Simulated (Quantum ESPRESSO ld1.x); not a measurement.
Values are calculated unless marked as measured or tabulated.
Species: Cf73+. Configuration: [Ar] 3d7 (the NIST ground configuration). Level of theory: Dirac Kohn-Sham, LDA (Slater exchange, VWN5 correlation), spin-unpolarised, spherical densities, point nucleus; open shells fill j = l - 1/2 first (ld1.x of Quantum ESPRESSO 7.5).

Radial electron density D(r) = 4 pi r^2 rho(r):

| r (bohr) | D(r) (e/bohr) |
|---|---|
| 0.0005682 | 16.28 |
| 0.0007052 | 21.42 |
| 0.0008753 | 28.00 |
| 0.001086 | 36.32 |
| 0.001348 | 46.63 |
| 0.001673 | 59.12 |
| 0.002077 | 73.80 |
| 0.002577 | 90.40 |
| 0.003199 | 108.2 |
| 0.00397 | 125.7 |
| 0.004927 | 141.2 |
| 0.006115 | 152.2 |
| 0.00759 | 156.5 |
| 0.00942 | 153.5 |
| 0.01169 | 145.0 |
| 0.01451 | 136.2 |
| 0.01801 | 134.3 |
| 0.02235 | 144.7 |
| 0.02774 | 164.6 |
| 0.03443 | 181.1 |
| 0.04273 | 178.5 |
| 0.0526 | 155.5 |
| 0.06529 | 128.8 |
| 0.08103 | 123.2 |
| 0.1006 | 135.1 |
| 0.1248 | 131.1 |
| 0.1549 | 92.64 |
| 0.1922 | 42.88 |
| 0.2386 | 11.91 |
| 0.2961 | 1.788 |
| 0.3675 | 0.1276 |
| 0.4561 | 0.003662 |

D(r) has 3 maxima, at r = 0.00771, 0.0376, 0.110 bohr, and minima at 0.0169, 0.0760 bohr, inside which lie 2.14, 11.17 electrons.

Time and hardware: the run behind this took 0.62 s (wall time) on one thread (processor not recorded).
